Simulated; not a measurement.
Consider the redistribution: `O[SiH](Cl)Br` + `C=N[SiH](N)[SiH3]` → `C=N[SiH](O)Br` + `N[SiH]([SiH3])Cl`.

Isolated molecules relaxed with PBE0-D4/def2-TZVP; ΔE leaves out vibrations. CBS: MP2 limit from def2 TZ/QZ plus the TZ coupled-cluster correction, frozen cores. For Br outer-core shells are correlated without core-valence functions, which leaves a few kJ/mol of doubt a bond. Scalar relativity is left out up to krypton. One conformer a species, not always the lowest.

```
            species  HF/def2-QZVPP energy (Eh)
     `O[SiH](Cl)Br`                -3397.17362
`C=N[SiH](N)[SiH3]`                 -729.42334
    `C=N[SiH](O)Br`                -3031.11839
 `N[SiH]([SiH3])Cl`                -1095.48561
```

(1) Work out ΔE.

Largest T1 diagnostic among the species: 0.013.

Results:

(1) ΔE = (-3031.11839) + (-1095.48561) − (-3397.17362) − (-729.42334) = -0.00704 Eh = -4.4 kcal/mol. CCSD(T)/CBS gives -3.5 kcal/mol.

In def2-TZVPP, CCSD(T) changes the Hartree–Fock value by +1.0 kcal/mol (the triples alone add +0.2 kcal/mol) and MP2 changes it by +1.1 kcal/mol.

Wall times of runs on species here (6 to 13 atoms): PBE0-D4/def2-TZVPP single point (4 runs), 3.4 to 5.5 s each; CCSD(T)/def2-TZVPP single point (4 runs), 1.9 to 4.3 min each. They ran on 2 to 4 threads of Arm Neoverse V1 (where recorded). Some hosts were shared with other jobs. The program was a development build.
